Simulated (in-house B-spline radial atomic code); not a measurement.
Spin-orbit splittings of orbital energies (j = l + 1/2 less j = l - 1/2) and ratios of mean radii (lower j over upper j) along the 24-electron series, configuration [Ar] 3d6. Computed with an all-electron radial atomic-structure program (B-spline basis): Dirac-Hartree-Fock, average of the configuration, finite nuclei.

```tsv
ion	Z	splitting of 3d (eV)	radius ratio of 3d	splitting of 3p (eV)	radius ratio of 3p	splitting of 2p (eV)	radius ratio of 2p
Hf48+	72	63.916	0.97874	287.29	0.93927	1205.76	0.89702
Ta49+	73	68.285	0.9781	307.32	0.93739	1284.96	0.89384
W50+	74	?	?	?	?	?	?
Re51+	75	77.698	0.9768	350.82	0.93353	1456.32	0.88729
Os52+	76	?	?	?	?	?	?
Ir53+	77	88.066	0.97546	399.27	0.92949	1646.29	0.88047
Pt54+	78	93.627	0.97478	425.5	0.9274	1748.78	0.87696
Au55+	79	99.452	0.97408	453.16	0.92527	1856.59	0.87338
Hg56+	80	105.55	0.97337	482.3	0.92309	1969.95	0.86973
Tl57+	81	111.92	0.97265	512.99	0.92087	2089.12	0.866
Pb58+	82	118.59	0.97193	545.32	0.9186	2214.36	0.8622
Bi59+	83	?	?	?	?	?	?
Po60+	84	132.83	0.97044	615.17	0.9139	2484.2	0.85436
At61+	85	140.41	0.96968	652.86	0.91147	2629.42	0.85033
Rn62+	86	148.33	0.96891	692.5	0.90899	2781.85	0.84622
```

(1) Fill in the row of W50+.

(2) Fill in the row of Os52+.

(3) Fill in the row of Bi59+.

(4) With what power of Z does the column «splitting of 2p (eV)» change over this range?

Answers

(1) splitting of 3d (eV): 72.876; radius ratio of 3d: 0.97746; splitting of 3p (eV): 328.48; radius ratio of 3p: 0.93548; splitting of 2p (eV): 1368.42; radius ratio of 2p: 0.8906.

(2) splitting of 3d (eV): 82.759; radius ratio of 3d: 0.97614; splitting of 3p (eV): 374.39; radius ratio of 3p: 0.93153; splitting of 2p (eV): 1548.87; radius ratio of 2p: 0.88392.

(3) splitting of 3d (eV): 125.55; radius ratio of 3d: 0.97119; splitting of 3p (eV): 579.35; radius ratio of 3p: 0.91627; splitting of 2p (eV): 2345.96; radius ratio of 2p: 0.85832.

(4) A fit of the logarithm of its size against log Z from Z = 72 to 86 has slope 4.70. An unscreened hydrogenic electron would give 4 at low Z; screening and relativity both raise the apparent power.

Timing: 15 timed runs behind this took 0.46 to 0.9 s of wall time each (median 0.58 s), on one thread (processor not recorded).
